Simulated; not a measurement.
Results of a calculation; reference values are marked as such.
Zr XXI, 20 electrons, occupied as [Ne] 3s2 3p5.5 3d2 4s0.5 (fractional occupations, a model configuration). Code: a radial shooting solver on a logarithmic mesh with Libxc functionals. Model: non-relativistic Kohn-Sham, TPSS, spin-polarised, spherical densities, point nucleus; open shells are filled with parallel spins first (spin-orbit coupling, left out, can overturn this in heavy ions); meta-GGA in the generalised Kohn-Sham scheme; relativity is left out, which matters for an element this heavy.

Normalised radial functions P(r) = r R(r), r in bohr:

```
   r/bohr * 4s down (the largest magnitude, 1.29, reaches the edge; | marks zero)
 0.002935                             | *
 0.003761                             |  *
 0.004781                             |  *
 0.006078                             |   *
 0.007788                             |    *
 0.009901                             |     *
  0.01269                             |     *
  0.01613                             |      *
   0.0205                             |      *
  0.02628                             |     *
   0.0334                             |    *
   0.0428                             | *
  0.05441                           * |
  0.06917                       *     |
  0.08864                   *         |
   0.1127                 *           |
   0.1433                    *        |
   0.1836                            *|
   0.2334                             |        *
   0.2991                             |               *
   0.3802                             |              *
   0.4833                             | *
   0.6193             *               |
   0.7873  *                          |
    1.001     *                       |
    1.283                *            |
     1.63                         *   |
    2.089                            *|
    2.656                             *
```

4s down (empty): eigenvalue -489.81 eV, 3 radial nodes at r = 0.0490, 0.190, 0.498 bohr, <r> = 0.855 bohr, 90 % of the charge inside 1.20 bohr.

Timing: the run behind this needed 0.1 s of wall time on one thread (processor not recorded).
